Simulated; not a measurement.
Cost and result for the atomization energy of C2H7AlO (`CC[O][AlH2]`) (11 atoms, 10 bonds).

Cartesian coordinates in Å:
```
C -0.691 0.843 1.217
C -0.305 -0.469 0.571
O -0.256 -0.345 -0.825
Al 0.982 -0.469 -1.965
H -1.651 1.190 0.829
H -0.776 0.727 2.300
H 0.058 1.612 1.012
H -1.045 -1.237 0.825
H 0.661 -0.810 0.970
H 2.448 -0.805 -1.464
H 0.574 -0.236 -3.470
```

The species carries charge 0 and has multiplicity 1. Geometry: relaxed with PBE0-D4/def2-TZVP. It is one conformer, not always the lowest. Program: an electronic-structure code. All runs use 2 threads of a server CPU on a shared host. Times are those of one run each, without the atoms' runs, and a repeat can differ threefold. Electronic energies, without spin–orbit coupling; frozen cores. CCSD(T)/CBS adds CCSD(T) − MP2 in def2-TZVPP to the MP2 limit, and its time is that of the two runs behind it. T1 = 0.012. B3LYP takes the VWN-RPA correlation (the form of Gaussian; ORCA's B3LYP/G). HSE06 is the plane-wave form, built on full-range PBE exchange.

CCSD(T)/CBS is a level of theory with its own doubt, some kJ/mol a heavy atom from the limit and from the frozen cores, so smaller differences don't rank the functionals.

| level | functions | wall time |
| --- | --- | --- |
| LDA (SPW92)/def2-TZVPP | 233 | 1.8 s |
| revPBE-D4/def2-TZVPP | 233 | 2.9 s |
| BLYP-D4/def2-TZVPP | 233 | 3.1 s |
| PBE0-D4/def2-TZVPP | 233 | 3.9 s |
| HSE06-D4/def2-TZVPP | 233 | 4.9 s |
| CCSD(T)/def2-SVP | 95 | 6 s |
| CAM-B3LYP-D4/def2-TZVPP | 233 | 6.5 s |
| B3LYP-D4/def2-TZVPP (with forces) | 233 | 7 s |
| r2SCANh-D4/def2-TZVPP | 233 | 7.5 s |
| B2PLYP/def2-TZVPP | 233 | 9 s |
| MP2/def2-QZVPP | 451 | 35 s |
| CCSD(T)/def2-TZVPP | 233 | 2.6 min |
| CCSD(T)/CBS(def2) | – | 3.2 min |

Question: What atomization energy does each give, and how far from CCSD(T)/CBS? (Estimate.)

Answer: Computed: 
| level | atomization (kJ/mol) | difference from CCSD(T)/CBS | per bond |
| --- | --- | --- | --- |
| LDA (SPW92)/def2-TZVPP | 4453.3 | 497.9 | 49.8 |
| revPBE-D4/def2-TZVPP | 3898.9 | -56.5 | -5.7 |
| BLYP-D4/def2-TZVPP | 3930.7 | -24.7 | -2.5 |
| PBE0-D4/def2-TZVPP | 3931.1 | -24.3 | -2.4 |
| HSE06-D4/def2-TZVPP | 3933.3 | -22.1 | -2.2 |
| CCSD(T)/def2-SVP | 3773.0 | -182.4 | -18.2 |
| CAM-B3LYP-D4/def2-TZVPP | 3972.6 | 17.2 | 1.7 |
| B3LYP-D4/def2-TZVPP (with forces) | 3948.2 | -7.2 | -0.7 |
| r2SCANh-D4/def2-TZVPP | 3934.2 | -21.2 | -2.1 |
| B2PLYP/def2-TZVPP | 3911.8 | -43.6 | -4.4 |
| MP2/def2-QZVPP | 3958.0 | 2.6 | 0.3 |
| CCSD(T)/def2-TZVPP | 3863.6 | -91.8 | -9.2 |
| CCSD(T)/CBS(def2) | 3955.4 | 0.0 | 0.0 |

In def2-TZVPP, CCSD(T) changes the Hartree–Fock value by +910.5 kJ/mol (the triples alone add +44.7 kJ/mol) and MP2 changes it by +950.2 kJ/mol; breaking electron pairs costs correlation energy, which Hartree–Fock lacks. From r2SCAN to r2SCAN0 (25 % exact exchange), in def2-TZVPP and without D4, the atomization energy moves by −49.8 kJ/mol: exact exchange takes away binding that semilocal exchange gives to molecules. The D4 term adds +26.9 kJ/mol with B3LYP and +14.1 kJ/mol with PBE0; it sums over pairs of atoms, weighted by their polarisabilities, and B3LYP, whose exchange is more repulsive, gets the larger term.
